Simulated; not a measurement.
Input file for `[SiH3]C[AsH][SiH3]`:

```yaml
crystal:
  periodic: [false, false, false]
  atoms:
    - {symbol: Si, position_ang: [-0.455048, 2.323674, -0.361794]}
    - {symbol: C, position_ang: [-0.664443, 0.513750, 0.068416]}
    - {symbol: As, position_ang: [0.982237, -0.226394, 0.902187]}
    - {symbol: Si, position_ang: [0.545040, -2.484614, 0.367078]}
    - {symbol: H, position_ang: [-1.724447, 2.891915, -0.892631]}
    - {symbol: H, position_ang: [-0.054598, 3.091321, 0.847122]}
    - {symbol: H, position_ang: [0.603829, 2.475846, -1.395009]}
    - {symbol: H, position_ang: [-1.460927, 0.402800, 0.809062]}
    - {symbol: H, position_ang: [-0.949150, -0.054456, -0.819771]}
    - {symbol: H, position_ang: [1.874826, -0.048946, -0.321885]}
    - {symbol: H, position_ang: [1.761197, -3.306818, 0.603105]}
    - {symbol: H, position_ang: [0.107244, -2.644218, -1.046783]}
    - {symbol: H, position_ang: [-0.545261, -2.968661, 1.255602]}
basis:
  gaussian: {orbitals: def2-TZVPP}
correlation: {method: ccsd_t}
```

```sh
$ dft run in.yaml --threads 4 --pin off --events-out ev --progress --plain --max-ram 10444MiB
```

Output of the program, abridged:

```
Functional definition: HF
1667 factors; integrals over basis functions are off by at most 9.1e-4 eV
mean field evaluation 1: about -77691.1859 eV, gradient 2.6e1 eV
mean field evaluation 2: about -77691.4369 eV, gradient 2.6e1 eV
mean field evaluation 4: about -77694.0714 eV, gradient 4.1e0 eV
mean field evaluation 8: about -77694.1406 eV, gradient 2.0e-1 eV
mean field -77694.14088016 eV, -2855.2070143657 hartree, gradient 9.5e-6 eV, S^2 0.000000; 0 other end points of the search recorded, 0 dependent functions left out
20 core orbitals not correlated: weight in the atoms' cores, before any rotation towards them, 1.000 or more for the frozen orbitals, at most 0.000 for the correlated occupied ones
reference -77694.14088016 eV, -2855.2070143657 hartree; 18, 18 occupied and 251, 251 virtual orbitals, 1667 factors
second order -19.37346341 eV of doubles, -0.00000000 eV of singles
cycle   1  -20.29551499 eV  change   -9.2e-1 eV  update   1.1e-1
cycle   2  -20.97707175 eV  change   -6.8e-1 eV  update   3.2e-2
cycle   3  -21.04349767 eV  change   -6.6e-2 eV  update   1.3e-2
cycle   4  -21.03625625 eV  change    7.2e-3 eV  update   3.7e-3
cycle   5  -21.03595890 eV  change    3.0e-4 eV  update   1.2e-3
cycle   6  -21.03535726 eV  change    6.0e-4 eV  update   4.1e-4
cycle   7  -21.03531577 eV  change    4.1e-5 eV  update   1.4e-4
cycle   8  -21.03538460 eV  change   -6.9e-5 eV  update   5.3e-5
cycle   9  -21.03538532 eV  change   -7.2e-7 eV  update   1.7e-5
perturbative correction -0.79074679 eV, -0.0290594087 hartree
Total energy: -77715.96701228 eV, -2856.0091099267 hartree
```

It took 6.6 min on 4 threads of an Arm Neoverse V1 on a shared host, with 8.3 GiB of host memory at the peak.

MP2 recovers 88.8 % of the CCSD(T) correlation energy and the triples give 3.6 %; T1 = 0.0114.
